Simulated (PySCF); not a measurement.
**H$_{5}$BNSi, SMILES `B[N+][SiH3]` (charge 1, multiplicity 3)**

The numbers are results of B3LYP-D3(BJ)/def2-TZVP run with PySCF 2.14.0, not measurements.

highest occupied spin orbital: -14.42 eV
total energy: -371.7843 Ha
cost: about 80 core-seconds (a rough figure)

Bond lengths (Å): B1–N2 1.431, B1–H4 1.195, B1–H5 1.195, N2–Si3 1.767, Si3–H6 1.498, Si3–H7 1.475, Si3–H8 1.475. Bond angles (°): N2–B1–H4 118.5, N2–B1–H5 118.4, H4–B1–H5 123.1, B1–N2–Si3 176.4, N2–Si3–H6 97.1, N2–Si3–H7 105.7, N2–Si3–H8 105.7, H6–Si3–H7 113.6, H6–Si3–H8 113.5, H7–Si3–H8 118.2.
Charge +1, spin multiplicity 3.
